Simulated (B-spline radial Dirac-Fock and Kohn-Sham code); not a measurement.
# Ionisation of each subshell: Os⁵⁺

System: Os⁵⁺, configuration [Xe] 4f14 5d3, inside a Watson sphere of charge -5 and radius 2.2 Å (a model of the Madelung potential; inside it an electron's potential energy is raised by 32.7 eV); nuclear rms radius 5.4126 fm (A = 192).

Model: Dirac-Fock (average of configuration) total-energy differences with a finite nucleus, the Breit interaction including its frequency dependence, and self-energy and vacuum-polarisation corrections. Program: a B-spline atomic structure program. The model has no electron correlation. Energies are counted from the vacuum level.

All terms are in eV, carry their sign (relaxation lowers the binding energy) and add up to the binding energy; ⟨r⟩ is the mean radius of the orbital in the initial state.

```
subshell  −ε (Koopmans)  relaxation    Gaunt  retardation  self-energy  vacuum polarisation  binding energy  ⟨r⟩ (bohr)
      1s        74382.3      -87.75  -275.71        25.34      -163.47                31.94         73912.7       0.018
      2s        13119.6      -51.74   -30.43         2.17       -23.85                 4.38         13020.1       0.074
   2p1/2        12534.9      -56.36   -52.34         5.56        -0.33                 0.22         12431.7       0.061
   2p3/2        11000.8      -53.02   -35.68         7.66        -1.82                -0.16         10917.7       0.070
      3s         3140.5      -28.33    -5.48         0.35        -5.49                 0.98          3102.5       0.193
   3p1/2         2880.3      -29.41    -9.72         0.90        -0.19                 0.05          2842.0       0.183
   3p3/2         2540.8      -27.62    -6.30         1.44        -0.46                -0.04          2507.8       0.198
   3d3/2         2111.1      -30.45    -4.18         0.37         0.39                -0.05          2077.2       0.174
   3d5/2         2038.3      -29.81    -2.81         0.41         0.19                -0.04          2006.2       0.178
      4s          720.7      -10.65    -1.12         0.07        -1.34                 0.24           707.9       0.432
   4p1/2          610.5      -10.51    -2.02         0.19        -0.03                 0.01           598.2       0.436
   4p3/2          529.9       -9.38    -1.18         0.31        -0.09                -0.01           519.6       0.468
   4d3/2          348.9       -9.12    -0.55         0.04         0.10                -0.01           339.3       0.482
   4d5/2          333.7       -8.75    -0.26         0.05         0.05                -0.01           324.8       0.493
   4f5/2          102.8       -7.95     0.16        -0.05         0.06                -0.01           95.05       0.544
   4f7/2          99.85       -7.75     0.27        -0.04         0.05                -0.01           92.37       0.551
      5s          136.6       -1.69    -0.17         0.01        -0.25                 0.04           134.5       1.007
   5p1/2          98.88       -1.48    -0.29         0.02         0.00                 0.00           97.15       1.085
   5p3/2          85.43       -1.20    -0.15         0.04        -0.01                 0.00           84.11       1.167
      5d          36.36       -0.60     0.00         0.00         0.01                 0.00           35.77       1.492
```

For the deepest level, K (1s), the Breit terms make up -0.339 % of the binding energy, QED -0.178 % and orbital relaxation -0.119 %.

Spin-orbit splittings: 2p 1513.9 eV, 3p 334.1 eV, 3d 70.97 eV, 4p 78.62 eV, 4d 14.55 eV, 4f 2.68 eV, 5p 13.03 eV.

Values without a named source are computed, but for edge energies of neutral atoms, which are taken from tables.
